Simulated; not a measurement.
A set of 12 reactions (ligand exchange), with CCSD(T)/CBS values in kJ/mol:

| reaction | ΔE |
| --- | --- |
| `[CH3][GeH]([CH3])[Cl]` + HI → `[CH3][GeH]([Cl])[I]` + CH₄ | -99.1 |
| `Cl[SiH]1BC1` + H–F → `F[SiH]1BC1` + HCl | -15.6 |
| `B[Si](B)(C)[SiH3]` + `N=CF` → `BN=CF` + `B[SiH](C)[SiH3]` | -89.9 |
| `FC(F)(Cl)C[SiH3]` + `CC[TeH]` → `CC[Te][SiH3]` + `CC(F)(F)Cl` | -72.4 |
| `[SiH3]/C=C/C[SiH3]` + `S[SiH2]S` → `[SiH3]S[SiH2]S` + `C=CC[SiH3]` | -60.3 |
| `O[SiH2][SiH2][SiH2]Cl` + NH₃ → `N[SiH2][SiH2]Cl` + `O[SiH3]` | -38.8 |
| `[SiH3]OB(Cl)Br` + HCl → `[SiH3]OB(Cl)Cl` + HBr | -5.6 |
| `CBO[SiH2][SiH3]` + CH₃NH₂ → `CBNC` + `O[SiH2][SiH3]` | -9.9 |
| `C[SiH](S)Cl` + `[OH][GaH2]` → `S[SiH](Cl)[O][GaH2]` + CH₄ | -126.3 |
| `OC[SiH](F)CF` + H₂S → `OC[SiH](F)S` + `CF` | -87.2 |
| `C#[C][Al]([F])[Cl]` + NH₃ → `[NH2][Al]([F])[Cl]` + `C#C` | -32.4 |
| `C=C=C[O][InH][CH3]` + `O[SiH3]` → `[CH3][InH][O][SiH3]` + `C=C=CO` | 0.1 |

Program: an electronic-structure code. Geometries: PBE0-D4/def2-TZVP. ΔE: electronic, gas phase. CBS: MP2 limit from def2 TZ/QZ plus the TZ coupled-cluster correction, frozen cores. This one scheme is used for every species. DFT in def2-TZVPP. B3LYP here is the variant with VWN-RPA as its local correlation; programs differ in this. Elements past krypton have def2 core potentials. For Br, Ga, Ge, I, In, Te outer-core shells are correlated without core-valence functions, which leaves a few kJ/mol of doubt a bond. Scalar relativity is left out up to krypton. Each species was taken in one conformer, which may not be the lowest. Close contacts that the SMILES don't draw, and that count in the energies: H···B 1.31 Å in `B[Si](B)(C)[SiH3]`.

Problem. Give the mean, mean absolute and largest difference (level minus CCSD(T)/CBS, kJ/mol) for: PBE-D4, r2SCAN-D4, B2PLYP, PBE, r2SCAN, B3LYP, HF/def2-TZVPP, CCSD/def2-TZVPP, CCSD(T)/def2-TZVPP, HF/def2-QZVPP, MP2/def2-QZVPP, SCS-MP2/def2-QZVPP, HF/CBS(def2), CCSD/CBS(def2). (Estimate.)

Solution. The program gave:
```
             level   mean  mean absolute  largest
            PBE-D4    5.4            8.0     37.5
         r2SCAN-D4    1.0            3.4     18.1
            B2PLYP   -3.7            5.0    -22.7
               PBE    4.6            8.3     31.1
            r2SCAN    0.7            3.6     16.8
             B3LYP   -5.0            7.8    -36.8
     HF/def2-TZVPP  -17.1           20.7   -134.1
   CCSD/def2-TZVPP   -1.9            6.2    -23.9
CCSD(T)/def2-TZVPP    0.7            2.9      8.3
     HF/def2-QZVPP  -17.5           21.3   -134.0
    MP2/def2-QZVPP   -0.4            4.5     14.5
SCS-MP2/def2-QZVPP   -3.5            3.7    -16.6
      HF/CBS(def2)  -17.6           21.4   -134.0
    CCSD/CBS(def2)   -2.6            3.5    -20.4
```

The largest T1 diagnostic in the set is 0.015, for `C=C=C[O][InH][CH3]` (customary mark 0.02).

CCSD(T)/CBS is a level of theory with its own doubt, and the functionals carry their triple-zeta basis error, so these figures describe this set and don't rank the functionals.

Wall-clock times of runs on species here (2 to 15 atoms): PBE-D4/def2-TZVPP single point (44 runs), 0.2 to 5.5 s each on 2 to 4 threads, plus one NVIDIA H100 GPU for one of the runs; PBE0-D4/def2-TZVPP single point (44 runs), 0.15 to 8.1 s each on 2 to 4 threads, plus one NVIDIA H100 GPU for one of the runs; CCSD(T)/def2-QZVPP single point (11 runs), 0.75 s to 5.7 min each on 2 threads, plus one NVIDIA H100 GPU for one of the runs; MP2/def2-QZVPP single point (33 runs), 3.9 to 51 s each on 2 to 4 threads, plus one NVIDIA H100 GPU for 2 of the runs; CCSD(T)/def2-TZVPP single point (44 runs), 0.25 s to 20 min each on 2 to 4 threads, plus one NVIDIA H100 GPU for 3 of the runs; PBE0-D4/def2-TZVP vibrational analysis (39 runs), 1.2 s to 5.2 min each on 2 to 4 threads, plus one NVIDIA H100 GPU for 2 of the runs. They ran on various AMD EPYC, Arm Neoverse and Intel Xeon processors (where recorded). Some hosts and some GPUs were shared with other jobs. The program was a development build.
